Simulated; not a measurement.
Species: Zr I. Configuration: [Kr] 4d1 5s2 4f1 (not the ground configuration). Method: scalar-relativistic Kohn-Sham, RPBE, spin-polarised, spherical densities, point nucleus; open shells are filled with parallel spins first (spin-orbit coupling, left out, can overturn this in heavy ions); computed with a radial shooting solver on a logarithmic mesh with Libxc functionals.

Unscreened Slater integrals over Kohn-Sham orbitals (cm^-1). They are taken over the spin-up orbitals.

integral,value
"F0(4f,4f)",12506
"F2(4f,4f)",7324.1
"F4(4f,4f)",5026.1
"F6(4f,4f)",3776.5
"F0(4f,5s)",15300
"G3(4f,5s)",165.79
"F0(4f,4d)",15317
"F2(4f,4d)",560.60
"F4(4f,4d)",87.778
"G1(4f,4d)",71.956
"G3(4f,4d)",40.167
"G5(4f,4d)",27.225
"F0(4f,4p)",15321
"F2(4f,4p)",254.16
"G2(4f,4p)",9.9181
"G4(4f,4p)",6.3481
"F0(5s,5s)",60034
"F0(5s,4d)",70532
"G2(5s,4d)",17077
"F0(5s,4p)",75017
"G1(5s,4p)",5615.5
"F0(4d,4d)",99713
"F2(4d,4d)",49479
"F4(4d,4d)",32041
"F0(4d,4p)",116630
"F2(4d,4p)",55055
"G1(4d,4p)",66938
"G3(4d,4p)",40588
"F0(4p,4p)",145900
"F2(4p,4p)",76909

Derived for the open shells (J is the average intra-shell exchange parameter used in DFT+U). 4d: Racah B = F2/49 - 5 F4/441 = 646.5 cm^-1, C = 35 F4/441 = 2543 cm^-1, C/B = 3.93, F4/F2 = 0.648, J = (F2 + F4)/14 = 5823 cm^-1. 4f: F4/F2 = 0.686, F6/F2 = 0.516, J = (286 F2 + 195 F4 + 250 F6)/6435 = 624.5 cm^-1.

Timing: the run behind this took 0.57 s of wall time on one thread (processor not recorded).
